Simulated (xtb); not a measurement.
C4H4N, doublet, at a GFN2-xTB geometry, atoms displaced at random by about 0.06 Å a coordinate; GFN2-xTB run with xtb.

A correct input:

xtb was given this input:
```
$ xtb mol.xyz --gfn 2 --chrg 0 --uhf 1 --ohess --json

# file mol.xyz
9

H     -0.01878360     0.19310601     2.04547422
N     -0.00668831     0.05617072     1.07991334
C      0.07893865     1.18621453     0.38575938
C      0.01547488    -1.03893676     0.24471702
C      0.10177948     0.74492445    -1.01548847
C     -0.00197981    -0.63313129    -1.05344627
H      0.08276784     2.11834279     0.76478800
H     -0.14252123    -1.99199478     0.64364392
H      0.00157070    -1.38779050    -1.81873486
```

It converges to -13.39563 Eh.

Edit:
```diff
-$ xtb mol.xyz --gfn 2 --chrg 0 --uhf 1 --ohess --json
+$ xtb mol.xyz --gfn 3 --chrg 0 --uhf 1 --ohess --json
```

Q: What happens when this is run?

A: --gfn 3 names no method. The program accepts it and gives the same energy as the correct input, -13.39563 Eh, so here the slip does no harm.

Edit:
```diff
-$ xtb mol.xyz --gfn 2 --chrg 0 --uhf 1 --ohess --json
+$ xtb mol.xyz --gfn 2 --chrg 0 --uhf 1 --ohess --alpb chc3l --json
```

Q: What does the program do after this edit?

A: The solvent name is misspelt. The program stops before any SCF cycle: `-1- solv_model_loadInternalParam: solvent: 'chc3l' is not parametrized`.

Edit:
```diff
-$ xtb mol.xyz --gfn 2 --chrg 0 --uhf 1 --ohess --json
+$ xtb mol.xyz --gfn 2 --chrg 0 --uhf 1 --ohess --gnf2 --json
```

Q: What happens when this is run?

A: An option is misspelt. The program ignores the option; the run is otherwise unchanged.
